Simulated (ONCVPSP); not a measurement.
# Reading a pseudo-wave (uranium (U))

Columns: radius, all-electron u(r) and pseudo u(r) of the 6s shell (level -61.29 eV) of uranium in the configuration [Xe] 4f14 5d10 5f3 6s2 6p6 6d1; LDA (Perdew-Wang 92), scalar-relativistic, ONCV scheme, ONCVPSP 4.0.1.

```
r (bohr)  all-electron  pseudo
   0.152       -0.0777  0.0171
   0.305        0.2591  0.0643
   0.458       -0.4376  0.1623
   0.610       -0.4948  0.3116
   0.762       -0.0570  0.4950
   0.915        0.4415  0.6818
   1.068        0.7924  0.8374
   1.220        0.9655  0.9361
   1.372        1.0017  0.9675
   1.525        0.9498  0.9328
   1.678        0.8508  0.8467
   1.830        0.7339  0.7336
   1.982        0.6161  0.6160
   2.135        0.5061  0.5060
   2.288        0.4092  0.4092
   2.440        0.3273  0.3273
   2.592        0.2593  0.2592
   2.745        0.2034  0.2033
   2.898        0.1584  0.1584
   3.050        0.1229  0.1229
   3.202        0.0949  0.0949
   3.355        0.0728  0.0728
   3.508        0.0557  0.0557
   3.660        0.0425  0.0425
   3.812        0.0323  0.0323
   3.965        0.0245  0.0245
```

(1) How many radial nodes do the two functions have?

(2) At about which radius was the pseudo-wave matched?

(3) Where does each function peak?

(4) Is the pseudo-wave norm-conserving?

Results:

(1) The all-electron 6s function has n − l − 1 = 5 (the table is too coarse to show those close to the nucleus); the pseudo-wave has 0, since the states of the same l below it are removed with the core.

(2) 1.95 bohr, where the columns begin to agree (steps of 0.15 bohr).

(3) Outermost all-electron maximum near 1.37 bohr, pseudo maximum near 1.37 bohr (to the table’s step).

(4) Yes: the ONCV scheme keeps the norm inside the radius equal to the all-electron one, which fixes the energy derivative of the logarithmic derivative at the level.

Timing: the ONCVPSP run behind this took 5.2 s (wall time) on one thread (processor not recorded).
